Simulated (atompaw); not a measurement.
# N (Z = 7) PAW (atompaw): all-electron and pseudo phase curves

N (Z = 7), PAW, made with atompaw 4.2.0.5 (PBE, scalar-relativistic). Core [He], reference 2s2 2p3. Waves: 2s (bound): rc 1.20 bohr; 2s channel at -1 Ry: rc 1.20 bohr; 2p (bound): rc 1.70 bohr; 2p channel at 3.45 Ry: rc 1.70 bohr. Local part: troulliermartins scheme with l = 2 at 1 Ry, radius 1.15 bohr. Core correction: smooth core density matched at 1.65 bohr. Augmentation charge: gaussian compensation charge, radius 1.55 bohr; PAW radius 1.70 bohr; waves and projectors: custom polynom2 7 10 vanderbiltortho.

The phase is arctan(r·u′/u) with u = r·R(r), unwrapped; energies in Ry, scanned from -3 to 5 Ry. A pole is an energy at which the radial function vanishes at the test radius. The pseudo phase is shifted by a multiple of π to meet the all-electron one at the reference energy, and phase errors are pseudo minus all-electron; the curves can meet again beyond the range given. Levels narrower than the energy grid can be missing from the lists of poles.

For each channel, where are the poles, and over which energies does the pseudopotential scatter like the atom?

| channel | radius (bohr) | reference energy (Ry) | poles, all-electron | poles, pseudo | unbroken range about the reference energy with phases within 0.05 rad | phase error 1 Ry above the reference energy (rad) |
| --- | --- | --- | --- | --- | --- | --- |
| s | 1.70 | -1.37 | 0.12 | 0.12 | the whole range | +0.000 |
| p | 1.70 | -0.52 | 0.81 | 0.81 | the whole range | -0.000 |

Phases in the p channel:

```tsv
E (Ry)	all-electron	pseudo
-3.00	1.171	1.170
-2.76	1.144	1.143
-2.52	1.111	1.110
-2.28	1.069	1.068
-2.04	1.014	1.014
-1.80	0.939	0.938
-1.56	0.830	0.829
-1.32	0.660	0.660
-1.08	0.383	0.382
-0.84	-0.055	-0.055
-0.60	-0.567	-0.567
-0.36	-0.957	-0.957
-0.12	-1.198	-1.198
0.12	-1.348	-1.348
0.36	-1.449	-1.449
0.60	-1.521	-1.522
0.84	-1.577	-1.577
1.08	-1.623	-1.623
1.32	-1.662	-1.662
1.56	-1.697	-1.697
1.80	-1.729	-1.729
2.04	-1.760	-1.760
2.28	-1.791	-1.791
2.52	-1.823	-1.823
2.76	-1.857	-1.857
3.00	-1.893	-1.893
3.24	-1.934	-1.934
3.48	-1.982	-1.982
3.72	-2.037	-2.037
3.96	-2.105	-2.105
4.20	-2.189	-2.189
4.44	-2.296	-2.297
4.68	-2.436	-2.437
4.92	-2.620	-2.622
```

Timing: the atompaw run behind this took 2.3 s of wall time on one thread (processor not recorded).
